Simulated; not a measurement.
Reaction (ligand exchange at the Si–N bond): `N[SiH](F)F` + `C=C=N` → `C=C=N[SiH](F)F` + NH₃

Gas-phase electronic energies from the program, PBE0-D4/def2-TZVP geometries. CBS: MP2 limit from def2 TZ/QZ plus the TZ coupled-cluster correction, frozen cores. This one scheme is used for every species. Functionals use def2-TZVPP. One conformer a species, not always the lowest.

```tsv
species	r2SCANh-D4 energy (Eh)
`N[SiH](F)F`	-545.88671
`C=C=N`	-132.68161
`C=C=N[SiH](F)F`	-622.02351
NH₃	-56.54572
```

Question: Work out ΔE.

Answer: ΔE = (-622.02351) + (-56.54572) − (-545.88671) − (-132.68161) = -0.00091 Eh = -2.4 kJ/mol. CCSD(T)/CBS gives -1.5 kJ/mol.

Largest T1 diagnostic among the species: 0.015.

At CCSD(T), def2-SVP lies +5.9 kJ/mol from the extrapolated value and def2-TZVPP +0.5 kJ/mol. Leaving LDA and LC-ωPBE aside and taking each functional with its dispersion term where it has one, the values, not all of them listed here, spread over 4.7 kJ/mol, from B97M-V to ωB97M-V. LDA lies +3.5 kJ/mol from PBE without D4. The D4 term adds −3.1 kJ/mol with B3LYP and −2.0 kJ/mol with PBE0; it sums over pairs of atoms, weighted by their polarisabilities, and B3LYP, whose exchange is more repulsive, gets the larger term.

B3LYP here is the variant with VWN-RPA as its local correlation; programs differ in this.

Wall times of runs on species here (4 to 9 atoms): LC-wPBE/def2-TZVPP single point (4 runs), 0.65 to 3.3 s each; PBE0-D4/def2-TZVP vibrational analysis (4 runs), 7.5 to 80 s each. They ran on 2 to 4 threads of AMD EPYC 7R13 or Arm Neoverse V2 (where recorded). Some hosts were shared with other jobs. The program was a development build.
